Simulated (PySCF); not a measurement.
**Working out the ionisation energy of O²⁺**

O²⁺ [He] 2s2 2p2 (3P) → O³⁺ [He] 2s2 2p1 (2P). Computed with PySCF 2.14 in dyall-acv3z (15s9p4d2f, 76 functions), with the spin-free X2C one-electron Hamiltonian (Gaussian nucleus). Frozen: 1s2; the 19 highest virtual orbitals dropped. Energies in hartree (1 hartree = 27.21139 eV):

```
            part  O²⁺ (lower)  O³⁺ (upper)
             UHF   -73.159328   -71.152572
CCSD correlation    -0.100581    -0.094175
             (T)    -0.001389    -0.000994
```

What does Hartree-Fock give?

(-71.152572) − (-73.159328) = 2.006756 hartree = 54.607 eV.

What do CCSD and CCSD(T) give?

The CCSD correlation energies differ by 0.006406 hartree = 0.174 eV and the triples by 0.000395 hartree = 0.011 eV, so CCSD gives 54.781 eV and CCSD(T) 54.792 eV.

A first-order spin-orbit estimate adds -0.005 eV to CCSD(T) (valence), giving 54.787 eV against 54.936 eV (semi-empirical (NIST evaluation); NIST Atomic Spectra Database, ionization energies).

What remains against the reference includes basis incompleteness, the frozen core and higher excitations.
